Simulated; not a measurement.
Which isomer of ClFHNSi2 gives these data?

These gas-phase data were calculated for one isomer of ClFHNSi2 at B3LYP-D3(BJ)/def2-SVP (harmonic, unscaled wavenumbers; equilibrium rotational constants with average atomic masses):

```
rotational constants            : 4.196, 1.74, 1.395 GHz
all wavenumbers above 1500 cm⁻¹ : 3532
```

Candidates:

(1) `F[Si@H](Cl)N=[Si]`, a singlet
(2) `F[Si@]1(Cl)N[Si]1`, a singlet

Problem. Which candidate do the data belong to?

Solution. Candidate (2). The band at 3532 cm⁻¹ lies where the N–H stretch is expected; (1) has no mode between 3250 and 3800 cm⁻¹.

The same quantities for all candidates:

```tsv
	rotational constants (GHz)	wavenumbers above 1500 cm⁻¹	E above the lowest, B3LYP-D3(BJ)/def2-SVP (kcal/mol)
(1)	4.07, 1.419, 1.119	2303	0.0
(2)	4.196, 1.74, 1.395	3532	24.4
```

Harmonic stretches to hydrogen usually lie a few per cent above observed fundamentals. Each candidate is one conformer. Programs: an electronic-structure code.

Time and hardware: 4 timed runs behind this (inputs of 6 atoms) took 22 to 77 s of wall time each, on one thread of Intel Xeon 6975P-C (Granite Rapids). The hosts were shared, and the program was a development build.
